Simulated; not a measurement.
`C[CH2][Zn][NH2]` → `C[N](C)[ZnH]`  (isomerisation)

Calculated with an electronic-structure code (gas phase, PBE0-D4/def2-TZVP geometries, no zero-point term in ΔE). CCSD(T)/CBS adds triple-zeta CCSD(T) − MP2 to the extrapolated MP2 energy (def2 sets, frozen cores). Functionals use def2-TZVPP. B3LYP here is the variant with VWN-RPA as its local correlation; programs differ in this. Scalar relativity is left out up to krypton. One conformer a species, not always the lowest.

`C[CH2][Zn][NH2]`:

```xyz
11

C    -1.665   -0.183   -0.719
C    -0.192   -0.540   -0.914
Zn    1.017    0.120    0.452
N     2.243    0.687    1.675
H    -1.824    0.899   -0.701
H    -2.290   -0.585   -1.523
H    -2.060   -0.577    0.221
H     0.162   -0.163   -1.879
H    -0.072   -1.628   -0.964
H     2.229    0.299    2.607
H     2.451    1.673    1.746
```

`C[N](C)[ZnH]`:

```xyz
11

C     0.812    0.519    0.899
N    -0.175   -0.139    0.088
C     0.003    0.133   -1.311
Zn   -1.493   -1.194    0.754
H     0.666    0.304    1.962
H     1.836    0.202    0.640
H     0.779    1.614    0.781
H     0.989   -0.201   -1.674
H    -0.753   -0.372   -1.918
H    -0.067    1.211   -1.534
H    -2.598   -2.077    1.312
```

```tsv
level	ΔE (kcal/mol)
B3LYP-D4	18.3
PBE-QIDH	20.3
BLYP	19.8
HF/def2-QZVPP	17.2
```

Task: What does CCSD(T)/CBS give? (An estimate is asked.)

Result: the program gave: +21.7 kcal/mol. The listed levels differ from it by -3.4, -1.4, -1.9, -4.5 kcal/mol.

Largest T1 diagnostic among the species: 0.015.

From BLYP to BHLYP (50 % exact exchange), in def2-TZVPP and without D4, ΔE moves by −0.8 kcal/mol. The D4 term adds −1.3 kcal/mol with B3LYP and −0.7 kcal/mol with PBE0; it sums over pairs of atoms, weighted by their polarisabilities, and B3LYP, whose exchange is more repulsive, gets the larger term.

Wall times of runs on species here (11 atoms): PBE0-D4/def2-TZVPP single point (2 runs), 2.6 to 3.6 s each; B3LYP-D4/def2-TZVPP single point (2 runs), 4.1 to 6 s each; PBE0-D4/def2-TZVP relaxation (2 runs), 17 to 53 s each; PBE0-D4/def2-TZVP vibrational analysis (2 runs), 2 to 2.7 min each. They ran on 4 threads of Arm Neoverse V1 or Arm Neoverse V2. The hosts were shared with other jobs. The program was a development build.
